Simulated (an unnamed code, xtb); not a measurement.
## Relative energy of two structures of CH3FGaN

Structure X is a singlet given by its coordinates and structure Y is a singlet given by its coordinates. Both are isolated molecules in the gas phase, relaxed with r2SCAN-D4/def2-SVP.

X (Å):

| atom | x (Å) | y (Å) | z (Å) |
| --- | --- | --- | --- |
| C | -0.2129 | -0.8046 | 0.2862 |
| F | -0.2892 | 1.2016 | -1.6470 |
| Ga | 0.5130 | 1.2159 | -0.0492 |
| N | -0.6902 | -1.8664 | 0.2706 |
| H | -1.1146 | -2.7793 | 0.2294 |
| H | -0.2661 | 2.0303 | 1.0344 |
| H | 2.0601 | 1.0025 | -0.1244 |

Close contacts (Å): C1–Ga3 2.17, C1–N4 1.16, F2–Ga3 1.79, Ga3–H6 1.56, Ga3–H7 1.56, N4–H5 1.01.

Y (Å):

```xyz
7

C     0.3571   -0.2189   -0.2322
F     1.2945   -1.2651   -0.3290
Ga    1.6080    1.3250   -0.8739
N     0.6592    0.4069    1.0561
H     0.8790   -0.2592    1.8041
H    -0.1013    1.0140    1.3659
H    -0.6497   -0.6669   -0.3127
```

Close contacts (Å): C1–F2 1.41, C1–Ga3 2.09, C1–N4 1.46, Ga3–N4 2.34, C1–H7 1.10, N4–H5 1.03, N4–H6 1.02.

Q: Estimate which is lower in electronic energy at CCSD(T)/def2-SVP + ΔMP2/def2-TZVPP, and by roughly how much.

A: The CCSD(T)/def2-SVP + ΔMP2/def2-TZVPP calculation puts structure X lower, by 98.2 kJ/mol.

How the difference moves with the method:

```json
{"level": "r2SCAN-D4/def2-SVP", "geometry": "r2SCAN-D4/def2-SVP", "E(Y) − E(X) (kJ/mol)": "+63.0", "departure from the last row (kJ/mol)": "−35.2", "job, with rough time for the two": "optimisation, 2.1 min"}
{"level": "HF/def2-SVP", "geometry": "r2SCAN-D4/def2-SVP", "E(Y) − E(X) (kJ/mol)": "+120.9", "departure from the last row (kJ/mol)": "+22.7", "job, with rough time for the two": "part of the CCSD(T) run"}
{"level": "MP2/def2-SVP", "geometry": "r2SCAN-D4/def2-SVP", "E(Y) − E(X) (kJ/mol)": "+124.5", "departure from the last row (kJ/mol)": "+26.3", "job, with rough time for the two": "part of the CCSD(T) run"}
{"level": "CCSD(T)/def2-SVP", "geometry": "r2SCAN-D4/def2-SVP", "E(Y) − E(X) (kJ/mol)": "+108.9", "departure from the last row (kJ/mol)": "+10.7", "job, with rough time for the two": "single point"}
{"level": "CCSD(T)/def2-SVP + ΔMP2/def2-TZVPP", "geometry": "r2SCAN-D4/def2-SVP", "E(Y) − E(X) (kJ/mol)": "+98.2", "departure from the last row (kJ/mol)": "", "job, with rough time for the two": "single point, 62 s"}
```

None of the levels shown reverses the order. The largest departure from CCSD(T)/def2-SVP + ΔMP2/def2-TZVPP is that of r2SCAN-D4/def2-SVP, 35.2 kJ/mol. Levels run at GFN2-xTB geometries aren't shown. The last row adds to CCSD(T) the change of the MP2 difference between the two basis sets, here −10.7 kJ/mol.

With harmonic frequencies from r2SCAN-D4/def2-SVP (ideal gas, rigid rotor, one conformer each, 298.15 K, 1 atm): the zero-point term adds +27.8 kJ/mol; ΔH is +123.0 and ΔG +129.3 kJ/mol.

The correlated steps freeze 12 core orbitals; the filled d shell of Ga is correlated, in a basis made for valence electrons. Mirror images aren't counted in ΔG. Codes used: unnamed code; the last row on 2 threads of AMD EPYC (Zen 3) on a shared host.

Cost: 14 timed runs behind this (inputs of 7 atoms) took 0.26 s to 2.9 min of wall time each (median 11 s), on 2 threads of AMD EPYC (Zen 3). The machines were shared, so the times are rough. The unnamed code was a development build.
